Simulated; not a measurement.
Results at the PBE0-D4/def2-TZVP geometry: HOMO energy (PBE/def2-TZVPP) -5.58 eV; HOMO–LUMO gap (PBE/def2-TZVPP) 4.26 eV; HOMO energy (PBE0/def2-TZVPP) -6.61 eV.

Each molecule was computed in one conformer, which needn't be the lowest.

Q: Which molecule gave them?
A. `C[Si]1([SeH])CO1`
B. `O=C1OC[Se]1`
C. `C=NCF`
D. `C=C[Se][SiH2]O`

A: D. The others give `O=C1OC[Se]1`: -6.34, 3.88, -7.54; `C=NCF`: -6.43, 4.74, -7.97; `C[Si]1([SeH])CO1`: -5.79, 4.81, -7.00.

Wall times of runs on species here: PBE0-D4/def2-TZVP vibrational analysis (2 runs), 68 to 74 s each. They ran on 2 to 4 threads of Arm Neoverse V2 or virtual AMD Turin. Shared hosts; development build.
